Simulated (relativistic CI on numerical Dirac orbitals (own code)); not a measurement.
**What each ingredient does to the levels of No56+**

Base calculation: Dirac-Coulomb-Breit CI, separate exchange-only KLI orbitals for each configuration, a model potential for QED, unscaled Slater integrals.

CI space (outside the closed core [Ar] 3d10): 4s²4p⁶4d¹⁰, 4s²4p⁶4d⁹4f, 4s²4p⁵4d¹⁰4f, 4s4p⁶4d¹⁰4f, 4s²4p⁶4d⁹5s, 4s²4p⁶4d⁹5p, 4s²4p⁶4d⁹5d, 4s²4p⁵4d¹⁰5s, 4p⁶4d¹⁰4f², 4p⁶4d⁹4f³, 4p⁵4d¹⁰4f³, 4p⁶4d⁹4f²5s, 4p⁶4d⁹4f²5p, 4p⁶4d⁹4f²5d. Double excitations out of closed p, d and f shells are left out; levels of such configurations are missing from the list, as are those of other unlisted configurations, and high levels can miss mixing partners. These lack a partner that the ground configuration has and come out too high: 4s²4p⁵4d¹⁰5s.

Variants: (1) P86 correlation estimate; (2) configuration mixing switched off; (3) Breit term removed. Shifts of the energy above 4s²4p⁶4d¹⁰ ¹S0, in eV, for the lowest level and the first level of each name with at least 55 % of one term (blank where a level changes its place among those of its configuration and J or its character, or is not in the variant):

```
           Level     Base    Δ(1)    Δ(2)    Δ(3)
  4s²4p⁶4d¹⁰ ¹S0    0.000   0.000   0.000   0.000
4s²4p⁶4d⁹4f ³P°0  327.236  +2.515  -0.102  +0.814
4s²4p⁶4d⁹4f ³P°1  333.003  +2.515  -0.103  +1.089
4s²4p⁶4d⁹4f ³F°3  344.339  +2.515  -0.046  +1.227
4s²4p⁶4d⁹4f ³H°6  363.381  +2.515  -0.105  +2.495
4s²4p⁶4d⁹4f ³F°4  371.639  +2.515  -0.034  +2.161
4s²4p⁶4d⁹4f ³G°5  374.411  +2.515  -0.105  +2.217
4s²4p⁶4d⁹4f ³D°1  389.247  +2.515  -0.096  +1.975
4s²4p⁶4d⁹4f ³H°4  429.389  +2.515  -0.104  +2.950
4s²4p⁶4d⁹4f ³G°3  441.228  +2.515  -0.101  +2.682
4s²4p⁶4d⁹4f ¹P°1  482.598  +2.515  -0.042  +2.544
4s²4p⁵4d¹⁰4f ³D1  737.736  +2.736  -0.101  +3.588
4s²4p⁵4d¹⁰4f ³D2  746.082  +2.736  -0.102  +3.767
4s²4p⁵4d¹⁰4f ³G5  769.766  +2.736  -0.090  +4.873
```

At this charge energies of transitions that change n are usually good to better than 1 %, and those within a shell (Δn = 0) to a few per cent.

Ionisation energy from the two ground configurations alone: base 3626.58 eV; P86 correlation estimate 3628.99 eV; Breit term removed 3629.29 eV. The NIST ASD value (theoretical) is 3627 eV.

LS names give the leading component of a level, which can be under half, so a name can repeat, a term be missing and a line seem to break the LS rules.

Cost: 4 timed runs behind this took 2.2 to 3.3 s of wall time each, on one thread of Arm Neoverse N1. The hosts were shared with other jobs, which can slow a run.
